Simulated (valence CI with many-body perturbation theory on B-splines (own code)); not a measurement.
E1 line list for Fl⁸³⁺

Computed by relativistic CI+MBPT: three valence electrons over a frozen Dirac-Fock core [Ar] 3d10, a basis of 11 s, 11 p, 9 d, 7 f, 5 g, 2 h, 1 i functions for each j, with the one-electron correlation potential Σ1 (screened to all orders), the two-electron term Σ2, the three-electron term Σ3, Breit, model QED; selected single and double excitations, second order for the rest (own B-spline code, finite nucleus).

No measured spectrum was set against this ion. As an estimate, large intervals hold to a few tenths of a per cent, small ones and those within an open d or f shell to about a per cent. The start configuration was taken from a lighter ion of the sequence.

Lines 151 to 200 of 264 in falling wavelength, among levels below 24888 × 10³ cm⁻¹, chosen from the strongest by gf and those to the six lowest levels. Wavelengths and rates use the calculated energies. Electric multipoles are in the length gauge, E1 and E2 with the static RPA response of the core. Weak lines are less certain than strong ones. Lines between different terms over intervals too small for the method are left out, as are lines whose strength nearly cancels. The highest levels of a list are the least certain.

Levels are named by their leading jj configuration (3d3/2^4 stands for four electrons in 3d with j = 3/2), which in mixed levels can hold well under half, so a name can repeat and another be missing. Letters in brackets count levels of one name in rising energy.

```
λ vac (Å)                          Upper                       Lower   A (s⁻¹)  S (a.u.)
    9.591     (4s 4p3/2 4d3/2) J=3/2 [b]          (4s^2 4d3/2) J=3/2  2.98e+13  5.18e-02
    9.583          (4p1/2 4p3/2^2) J=1/2      (4s 4p1/2 4p3/2) J=1/2  1.12e+13  9.71e-03
    9.573  (4p1/2 4p3/2 4d3/2) J=3/2 [b]      (4s 4p1/2 4d3/2) J=1/2  1.06e+13  1.83e-02
    9.573      (4p1/2 4p3/2 4d3/2) J=7/2      (4s 4p1/2 4d3/2) J=5/2  3.11e+13  1.08e-01
    9.572  (4p1/2 4p3/2 4d5/2) J=7/2 [b]  (4s 4p1/2 4d5/2) J=5/2 [b]  8.46e+12  2.93e-02
    9.559          (4p1/2 4p3/2^2) J=1/2  (4s 4p1/2 4p3/2) J=3/2 [b]  3.46e+13  2.98e-02
    9.553          (4p1/2^2 4p3/2) J=3/2          (4s 4p1/2^2) J=1/2  1.75e+13  3.01e-02
    9.549  (4p1/2 4p3/2 4d3/2) J=1/2 [b]      (4s 4p1/2 4d3/2) J=1/2  1.82e+13  1.57e-02
    9.548     (4s 4p1/2 4p3/2) J=3/2 [b]          (4s^2 4p1/2) J=1/2  2.59e+13  4.45e-02
    9.548     (4s 4p3/2 4d3/2) J=5/2 [b]          (4s^2 4d3/2) J=3/2  5.93e+13  1.53e-01
    9.543          (4p1/2 4p3/2^2) J=3/2      (4s 4p1/2 4p3/2) J=5/2  3.91e+12  6.71e-03
    9.540  (4p1/2 4p3/2 4d3/2) J=5/2 [a]  (4s 4p1/2 4d3/2) J=3/2 [a]  1.24e+13  3.19e-02
    9.535      (4p1/2 4p3/2 4d5/2) J=3/2  (4s 4p1/2 4d5/2) J=5/2 [a]  8.33e+12  1.43e-02
    9.531             (4s 4p3/2^2) J=1/2          (4s^2 4p3/2) J=3/2  3.15e+13  2.69e-02
    9.525         (4s 4p1/2 4p3/2) J=1/2          (4s^2 4p1/2) J=1/2  4.38e+13  3.74e-02
    9.524          (4p1/2 4p3/2^2) J=5/2      (4s 4p1/2 4p3/2) J=5/2  1.87e+13  4.78e-02
    9.522     (4s 4p3/2 4d3/2) J=1/2 [b]          (4s^2 4d3/2) J=3/2  4.80e+13  4.09e-02
    9.518  (4p1/2 4p3/2 4d5/2) J=5/2 [a]  (4s 4p1/2 4d5/2) J=5/2 [a]  2.22e+12  5.68e-03
    9.512     (4s 4p3/2 4d5/2) J=3/2 [b]          (4s^2 4d5/2) J=5/2  3.86e+13  6.56e-02
    9.507  (4p1/2 4p3/2 4d3/2) J=3/2 [a]  (4s 4p1/2 4d3/2) J=3/2 [a]  2.11e+13  3.58e-02
    9.505  (4p1/2 4p3/2 4d5/2) J=5/2 [b]      (4s 4p1/2 4d5/2) J=7/2  1.05e+12  2.66e-03
    9.502  (4p1/2 4p3/2 4d3/2) J=1/2 [a]  (4s 4p1/2 4d3/2) J=3/2 [a]  3.15e+13  2.67e-02
    9.497  (4p1/2 4p3/2 4d5/2) J=7/2 [b]      (4s 4p1/2 4d5/2) J=7/2  1.11e+13  3.76e-02
    9.495             (4s 4p3/2^2) J=3/2          (4s^2 4p3/2) J=3/2  6.49e+13  1.10e-01
    9.473     (4s 4p3/2 4d5/2) J=5/2 [b]          (4s^2 4d5/2) J=5/2  3.62e+13  9.12e-02
    9.422          (4p1/2 4p3/2^2) J=3/2  (4s 4p1/2 4p3/2) J=3/2 [a]  2.91e+13  4.80e-02
    9.406  (4p1/2 4p3/2 4d5/2) J=5/2 [b]  (4s 4p1/2 4d5/2) J=5/2 [a]  1.51e+13  3.73e-02
    9.404          (4p1/2 4p3/2^2) J=5/2  (4s 4p1/2 4p3/2) J=3/2 [a]  1.31e+11  3.21e-04
    9.390  (4p1/2 4p3/2 4d3/2) J=5/2 [b]      (4s 4p1/2 4d3/2) J=5/2  1.89e+12  4.63e-03
    9.298          (4p1/2 4p3/2^2) J=1/2  (4s 4p1/2 4p3/2) J=3/2 [a]  2.26e+12  1.79e-03
    9.273  (4p1/2 4p3/2 4d3/2) J=5/2 [b]  (4s 4p1/2 4d3/2) J=3/2 [a]  3.40e+12  8.04e-03
    9.204     (4s 4p1/2 4d3/2) J=3/2 [a]          (4s 4p1/2^2) J=1/2  1.70e+12  2.62e-03
    9.162  (4p1/2 4p3/2 4d3/2) J=3/2 [a]       (4p1/2^2 4p3/2) J=3/2  3.18e+12  4.83e-03
    9.155     (4s 4p3/2 4d3/2) J=3/2 [a]  (4s 4p1/2 4p3/2) J=3/2 [b]  1.14e+11  1.73e-04
    9.150     (4s 4p3/2 4d3/2) J=1/2 [a]  (4s 4p1/2 4p3/2) J=3/2 [b]  2.07e+12  1.56e-03
    9.145     (4s 4p3/2 4d3/2) J=5/2 [a]  (4s 4p1/2 4p3/2) J=3/2 [b]  1.52e+12  3.44e-03
    9.125             (4s 4d3/2^2) J=3/2  (4s 4p1/2 4d3/2) J=3/2 [b]  2.04e+12  3.06e-03
    9.090             (4s 4d3/2^2) J=3/2      (4s 4p1/2 4d3/2) J=1/2  3.65e+13  5.42e-02
    9.040             (4s 4d3/2^2) J=5/2  (4s 4p1/2 4d3/2) J=3/2 [b]  5.17e+13  1.13e-01
    9.023     (4s 4p3/2 4d3/2) J=3/2 [a]      (4s 4p1/2 4p3/2) J=5/2  6.44e+12  9.33e-03
    9.013     (4s 4p3/2 4d3/2) J=5/2 [a]      (4s 4p1/2 4p3/2) J=5/2  2.92e+13  6.33e-02
    8.973     (4s 4p3/2 4d3/2) J=3/2 [b]      (4s 4p1/2 4p3/2) J=1/2  2.39e+13  3.42e-02
    8.966         (4s 4p3/2 4d3/2) J=7/2      (4s 4p1/2 4p3/2) J=5/2  3.68e+13  1.05e-01
    8.959             (4s 4d3/2^2) J=1/2  (4s 4p1/2 4d3/2) J=3/2 [b]  5.34e+13  3.79e-02
    8.954  (4p1/2 4p3/2 4d3/2) J=3/2 [b]       (4p1/2^2 4p3/2) J=3/2  5.61e+13  7.94e-02
    8.952     (4s 4p3/2 4d3/2) J=3/2 [b]  (4s 4p1/2 4p3/2) J=3/2 [b]  2.66e+13  3.77e-02
    8.945  (4p1/2 4p3/2 4d3/2) J=5/2 [b]       (4p1/2^2 4p3/2) J=3/2  3.38e+13  7.17e-02
    8.936         (4s 4p1/2 4d3/2) J=1/2          (4s 4p1/2^2) J=1/2  5.02e+13  3.54e-02
    8.934             (4s 4d3/2^2) J=3/2      (4s 4p1/2 4d3/2) J=5/2  3.09e+12  4.35e-03
    8.933  (4p1/2 4p3/2 4d3/2) J=1/2 [b]       (4p1/2^2 4p3/2) J=3/2  4.30e+13  3.03e-02
```

The calculation behind this needed 83 s (wall time) on one thread of Intel Xeon 6975P-C (Granite Rapids). The host was shared, so the time is rough.
